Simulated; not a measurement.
The hassium ion Hs2+, configuration [Rn] 5f14 6d5 7s1 (the NIST ground configuration).

Calculated with a radial shooting solver on a logarithmic mesh with Libxc functionals: non-relativistic Kohn-Sham, SCAN, spin-polarised, spherical densities, point nucleus; open shells are filled with parallel spins first (spin-orbit coupling, left out, can overturn this in heavy ions); meta-GGA in the generalised Kohn-Sham scheme; relativity is left out, which matters for an element this heavy.

Energy parts (hartree):
total: -37560.1428
kinetic: 37553.8410
electron-nucleus: -89003.3687
Hartree: 14457.3302
exchange-correlation: -567.9453

Orbitals (lengths in bohr, moments of r in powers of bohr; r(90%) holds 90 % of the orbital's charge):
orbital  occ.  eigenvalue (hartree)  r(90%)
1s up       1             -5155.392  0.0248
1s down     1             -5155.390  0.0248
2s up       1             -925.3586  0.0890
2s down     1             -925.3561  0.0890
2p up       3             -899.9279  0.0788
2p down     3             -899.9237  0.0788
3s up       1             -247.0413   0.208
3s down     1             -247.0412   0.208
3p up       3             -234.0532   0.201
3p down     3             -234.0532   0.201
3d up       5             -209.8131   0.179
3d down     5             -209.8116   0.179
4s up       1             -68.84781   0.420
4s down     1             -68.84438   0.420
4p up       3             -62.47750   0.421
4p down     3             -62.47296   0.421
4d up       5             -50.56415   0.419
4d down     5             -50.55749   0.419
4f up       7             -33.92356   0.401
4f down     7             -33.91674   0.401
5s up       1             -16.75013   0.822
5s down     1             -16.73790   0.821
5p up       3             -14.00936   0.851
5p down     3             -13.99686   0.850
5d up       5              -9.07858   0.925
5d down     5              -9.06359   0.923
5f up       7              -2.93853    1.16
5f down     7              -2.91044    1.15
6s up       1              -3.12766    1.80
6s down     1              -3.00010    1.78
6p up       3              -2.28533    1.98
6p down     3              -2.14647    1.96
6d up       5              -1.00241    2.69
7s up       1              -0.70969    4.24

The highest occupied level is 7s up at -19.312 eV. The electron density at the nucleus is 9.141e+05 e/bohr^3. Virial ratio -V/T = 2.00017. Summed over all electrons, <r^2> = 65.75 bohr^2, which gives a Langevin (diamagnetic) susceptibility term of -52.1 x 10^-6 cm^3/mol.

Empty levels of this run are not shown, since the potential may be unsettled where no density lies.

Cost: the calculation behind this took 0.35 s of wall time on one thread (processor not recorded).
